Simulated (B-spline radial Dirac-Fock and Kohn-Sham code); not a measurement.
**Auger decay of the M2 hole in Rn²⁺**

System: radon as Rn²⁺ in the configuration 1s2 2s2 2p6 3s2 3p6 3d10 4s2 4p6 4d10 4f14 5s2 5p6 5d10 6s2 6p4.

Calculated with a radial finite-basis atomic code, using independent-particle rates on relativistic LDA orbitals of the hole state (multipoles up to L = 3, Coulomb Auger matrix elements, transition energies from Dirac-Fock). Kinetic energies are configuration averages from the vacuum level; the two-hole energies are estimated from single-hole states.

```csv
transition,kinetic energy (eV),width (meV),share (%)
M2-M3N5,16.28,227,1.6
M2-M4N2,115.1,815,5.9
M2-M5N2,242.5,907,6.6
M2-M4N3,275.3,681,5.0
M2-M3N6,321.6,483,3.5
M2-M3N7,329.5,420,3.1
M2-M4N4,508.6,286,2.1
M2-M4N5,537.2,391,2.8
M2-M4N6,845.4,2530,18.4
M2-M4N7,850.9,3950,28.7
M2-M4O1,874.5,181,1.3
M2-M4O2,929.6,144,1.0
M2-N2N4,2578.6,143,1.0
M2-N2N5,2603.2,227,1.6
M2-N2N7,2915.3,151,1.1
M2-N6N7,3641.3,154,1.1
```

Coster-Kronig rates are the weakest part of this model and often come out 1.5 to 2.5 times too large. The listed channels hold 85 % of the non-radiative rate. Summed by principal shells, of 13.8 eV in all: MMN 81.0 %, MNN 9.0 %, MMO 7.0 %, MNO 2.0 %, MMP 0.7 %.
